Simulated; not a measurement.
Cost and result up the ladder for Cu(NCMe)(OMe) (C₃H₆CuNO) (12 atoms). The state is a singlet with charge 0. Geometry: r2SCAN-D4/def2-SVP.

```xyz
12

Cu    0.327   -0.839    0.278
N    -0.348    0.791    0.541
C    -0.788    1.862    0.694
C    -1.335    3.187    0.884
H    -1.573    3.350    1.946
H    -2.257    3.309    0.295
H    -0.610    3.952    0.566
O     0.998   -2.462    0.112
C     1.317   -3.122   -1.059
H     0.452   -3.274   -1.748
H     1.712   -4.139   -0.841
H     2.104   -2.615   -1.668
```

The program on 4 threads of Arm Neoverse V2 on a shared host. Times are rough, and most runs start from the orbitals of an earlier one. PBE0-D4/def2-TZVP serves as the yardstick here, not as an exact answer. Differences are given only for rows in sets of like size (and for xTB, whose basis is part of the method), since another set adds its own error. Binding counts from free atoms at the same level (Cu doublet, N quartet, C triplet, H doublet, O triplet; other spins of the atoms weren't run), without zero-point energy or a counterpoise term.

The 6-31G sets use Cartesian d functions. B3LYP takes the VWN-RPA correlation. Correlated methods freeze 14 core orbitals. The rows differ in basis, and correlated rows in double-zeta sets carry the largest basis error.

Correlated methods converge slowly with the basis, most of all in double-zeta sets.

```tsv
level	functions	binding energy per atom (eV)	difference from PBE0-D4/def2-TZVP (eV)	remarks
MP2/def2-TZVP	236	3.99	-0.03	test for broken spin undecided
PBE-D4/def2-SVP	131	4.24	–	–
BHLYP-D4/def2-TZVP	236	3.83	-0.19	–
B3LYP-D4/6-31G	86	4.04	–	–
HF/6-31G	86	2.68	–	–
CCSD(T)/def2-SVP	131	3.83	–	test for broken spin undecided
PBE-D4/def2-TZVP (with forces)	236	4.16	0.14	–
PBE0-D4/def2-TZVP	236	4.02	0.00	–
revPBE-D4/def2-TZVP	236	4.04	0.02	–
PBE0-D4/def2-SVP	131	4.08	–	–
LDA (SPW92)/def2-TZVP	236	4.69	0.67	–
r2SCAN-D4/def2-TZVP	236	4.05	0.03	–
```

Q: Estimate how long each takes.

A: HF/6-31G 0.55 s; PBE-D4/def2-SVP 1.3 s; B3LYP-D4/6-31G 1.4 s; LDA (SPW92)/def2-TZVP 1.4 s; PBE0-D4/def2-SVP 1.8 s; revPBE-D4/def2-TZVP 2.5 s; PBE-D4/def2-TZVP (with forces) 2.9 s; MP2/def2-TZVP 3.7 s; PBE0-D4/def2-TZVP 4.1 s; BHLYP-D4/def2-TZVP 4.4 s; r2SCAN-D4/def2-TZVP 5.5 s; CCSD(T)/def2-SVP 20 s. On shared hardware such times vary by a factor of up to 3.
